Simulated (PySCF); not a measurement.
**Exercise with solution: oscillator strength and radiative lifetime**

In(Cl)2(OH)(NH3) (Cl2H4InNO), SMILES N.[OH][In]([Cl])[Cl] (of its parts, which are bonded in the computed structure), neutral, multiplicity 1.

Coordinates come from a B3LYP-D3(BJ)/def2-SVP optimisation. The structure was generated by enumeration; whether it is a known compound was not checked. The def2 effective core potentials stand for the cores of In; spin–orbit coupling is left out. The values are those of a single conformer.

TDDFT-CAM-B3LYP/def2-SVPD in PySCF puts the first singlet state with f over 0.02 at 5.41 eV (vertical), with the transition dipole (0.000, 0.000, -0.454) in atomic units.

**Question.** Find the oscillator strength, the wavelength and the radiative lifetime that this transition would have in vacuum if emission retraced absorption.

**Answer.** 
|μ|² = 0.2061 au, so |μ| = 1.15 D. ΔE = 5.41/27.211 = 0.1988 hartree. f = (2/3) ΔE |μ|² = 0.027 (the program prints 0.027).
λ = 1239.84/5.41 = 229 nm; ν = 43635 cm⁻¹.
Einstein's coefficient A = 0.6670 ν² f s⁻¹ (ν in cm⁻¹) = 3.5e7 s⁻¹, so τ = 1/A = 29 ns. This state is S1. The figure is the radiative limit of this one transition; relaxation, internal conversion, crossing to triplets and a medium change what is measured.
